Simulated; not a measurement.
Results of a calculation; reference values are marked as such.
Xe XLVII, 8 electrons, occupied as 2s2 2p4 3s2 (not the ground configuration).

Code: a radial shooting solver on a logarithmic mesh with Libxc functionals. Model: scalar-relativistic Kohn-Sham, SOGGA, spin-polarised, spherical densities, finite nucleus; open shells are filled with parallel spins first (spin-orbit coupling, left out, can overturn this in heavy ions); Fermi nuclear charge, rms radius 4.7859 fm.

Energy parts (hartree):
part                       energy
total                 -2407.12193
kinetic                2511.88415
electron-nucleus      -5103.64756
Hartree                 227.38220
exchange-correlation    -42.74072

Orbitals (lengths in bohr, moments of r in powers of bohr; <r^-3> diverges for s and p1/2):
orbital  occ.  eigenvalue (hartree)  <1/r>      <r^4>  <r^-3>    <r^2>
2s up       1             -330.4053  14.20  0.0003184       -  0.01378
2s down     1             -329.0743  14.16  0.0003210       -  0.01383
2p up       3             -315.4616  13.59  0.0002123    7308  0.01051
2p down     1             -313.6056  13.55  0.0002154    7254  0.01058
3s up       1             -136.8141  5.921   0.008031       -  0.07444
3s down     1             -136.5738  5.908   0.008085       -  0.07470

The highest occupied level is 3s down at -3716.4 eV. The density falls to 0.001 e/bohr^3 at r = 0.68 bohr. The electron density at the nucleus is 4.134e+04 e/bohr^3 (large components only). Summed over all electrons, <r^2> = 0.2189 bohr^2, which gives a Langevin (diamagnetic) susceptibility term of -0.173 x 10^-6 cm^3/mol. The spin density at the nucleus is 102.88 e/bohr^3 (2s 81.15, 3s 21.73).

The run behind this took 0.07 s of wall time on one thread (processor not recorded).
